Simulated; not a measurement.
Reaction (formal exchange of groups at the Al–C bond): `[OH][AlH][CH2]N[SiH3]` + `C#COCC` → `C#CO[CH2][AlH][OH]` + `CCN[SiH3]`

Isolated molecules relaxed with PBE0-D4/def2-TZVP; ΔE leaves out vibrations. CCSD(T)/CBS adds triple-zeta CCSD(T) − MP2 to the extrapolated MP2 energy (def2 sets, frozen cores). Functionals use def2-TZVPP. B3LYP here is the variant with VWN-RPA as its local correlation; programs differ in this. One conformer a species, not always the lowest.

Question: Is it downhill or uphill in electronic energy at CCSD(T)/CBS, and by how much? (Estimate.)

Answer: Computed: Downhill: ΔE = -3.7 kcal/mol.

Question: What do these levels give: r2SCAN-D4, B3LYP, MP2/def2-TZVPP, SCS-MP2/def2-TZVPP, CCSD(T)/def2-TZVPP, SCS-MP2/def2-QZVPP? (An estimate is asked.)

Answer: The calculation gave: r2SCAN-D4 -4.7, B3LYP -2.8, MP2/def2-TZVPP -4.0, SCS-MP2/def2-TZVPP -3.8, CCSD(T)/def2-TZVPP -4.0, SCS-MP2/def2-QZVPP -3.6 kcal/mol.

Largest T1 diagnostic among the species: 0.014.

In def2-TZVPP, CCSD(T) changes the Hartree–Fock value by −1.1 kcal/mol (the triples alone add −0.6 kcal/mol) and MP2 changes it by −1.0 kcal/mol.

Wall-clock times of runs on species here (11 to 13 atoms): PBE0-D4/def2-TZVPP single point (4 runs), 1.4 to 10 s each; PBE0-D4/def2-TZVP vibrational analysis (2 runs), 2.5 to 5 min each. They ran on 4 threads of various AMD EPYC, Arm Neoverse and Intel Xeon processors (where recorded). Some hosts were shared with other jobs. The program was a development build.
